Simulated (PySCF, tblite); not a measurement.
Isomers of C3H10O2Si2, one GFN2-xTB conformer each. Single-point energies are computed at PBE0/pcSseg-1 (PySCF, gas phase, no added dispersion term), electronic only.

Task: Rank them by PBE0/pcSseg-1 energy, lowest first (kcal/mol).
A. `[CH3:1][O:2][CH2:3][SiH2:4][SiH2:5][CH:6]=[O:7]` with C1–O2–C3–Si4 -174°, O2–C3–Si4–Si5 34°, C3–Si4–Si5–C6 24°, Si4–Si5–C6–O7 52°
B. `[CH3:1][O:2][CH2:3][Si@H:4]1[CH2:5][O:6][SiH2:7]1` with C1–O2–C3–Si4 -177°, O2–C3–Si4–C5 -178°
C. `[CH3:1][Si@@H:2]1[CH2:3][C@H:4]1[SiH:5]([OH:6])[OH:7]` with C3–C4–Si5–O6 -73°, C4–Si5–O6–H 52°, C4–Si5–O7–H 151°
D. `[SiH3:1][O:2][CH2:3][SiH:4]1[CH2:5][O:6][CH2:7]1` with Si1–O2–C3–Si4 173°, O2–C3–Si4–C5 -171°
E. `[CH3:1][O:2][C@H:3]1[CH2:4][O:5][SiH2:6][SiH2:7]1` with C1–O2–C3–C4 72°, O2–C3–C4–O5 68°, C3–C4–O5–Si6 32°, C4–O5–Si6–Si7 -7°, O5–Si6–Si7–C3 -14°
F. `[CH3:1][O:2][SiH2:3][O:4]/[CH:5]=[CH:6]/[SiH3:7]` with C1–O2–Si3–O4 57°, O2–Si3–O4–C5 177°, Si3–O4–C5–C6 -178°
G. `[CH3:1][O:2][SiH2:3][SiH:4]1[CH2:5][O:6][CH2:7]1` with C1–O2–Si3–Si4 -179°, O2–Si3–Si4–C5 140°

Result: C (0.0), F (31.5), E (51.7), B (64.4), G (69.6), D (72.1), A (78.8).

As drawn, the lowest has a three-membered ring, an O–H bond and an Si–O bond, which the highest lacks; the highest has a C=O bond and an Si–Si bond, which the lowest lacks. GFN2-xTB itself gives, in the same order: 24.8, 0.0, 28.5, 53.2, 48.6, 46.8, 87.3. GFN2-xTB puts CO[SiH2]O/C=C/[SiH3] lowest instead; measured from each level's own lowest isomer, the values differ by up to 31.5 kcal/mol (CO[SiH2]O/C=C/[SiH3]: 0.0 against 31.5).

Task: Which frontier levels, dipoles and rotational constants go with these structures?

Result: 
```tsv
SMILES	HOMO (eV, PBE0/pcSseg-1)	LUMO (eV)	dipole (D)	A, B, C (MHz)
C[Si@@H]1C[C@H]1[SiH](O)O	-6.66	0.77	1.46	3772, 891.8, 785.7
CO[SiH2]O/C=C/[SiH3]	-7.07	0.09	1.32	6387, 549.6, 517.2
CO[C@H]1CO[SiH2][SiH2]1	-7.23	-0.07	1.67	2689, 1440, 1166
COC[Si@H]1CO[SiH2]1	-7.63	-0.25	2.78	4357, 822.4, 745.9
CO[SiH2][SiH]1COC1	-6.83	-0.75	3.19	5418, 757.8, 757.7
[SiH3]OC[SiH]1COC1	-7.00	-0.09	2.60	5924, 684.5, 654.0
COC[SiH2][SiH2]C=O	-6.68	-1.08	1.89	1913, 1626, 1112
```

Task: What happens when harmonic zero-point energies from GFN2-xTB frequencies are added?

Result: 
| SMILES | ZPE (kcal/mol) | electronic (kcal/mol) | with ZPE (kcal/mol) |
| --- | --- | --- | --- |
| C[Si@@H]1C[C@H]1[SiH](O)O | 77.9 | 0.0 | 0.0 |
| CO[SiH2]O/C=C/[SiH3] | 73.8 | 31.5 | 27.4 |
| CO[C@H]1CO[SiH2][SiH2]1 | 76.8 | 51.7 | 50.7 |
| COC[Si@H]1CO[SiH2]1 | 77.2 | 64.4 | 63.8 |
| CO[SiH2][SiH]1COC1 | 77.0 | 69.6 | 68.7 |
| [SiH3]OC[SiH]1COC1 | 75.4 | 72.1 | 69.6 |
| COC[SiH2][SiH2]C=O | 74.3 | 78.8 | 75.1 |

The zero-point energies span 4.1 kcal/mol. The order is unchanged.

Wall times with 17 atoms in the input: PBE0/pcSseg-1 NMR shielding in PySCF (7 runs), 36 to 95 s each. They ran on one thread of various Arm Neoverse and Intel Xeon processors. The times give a sense of scale. The hosts were shared with other jobs, which can slow a run.
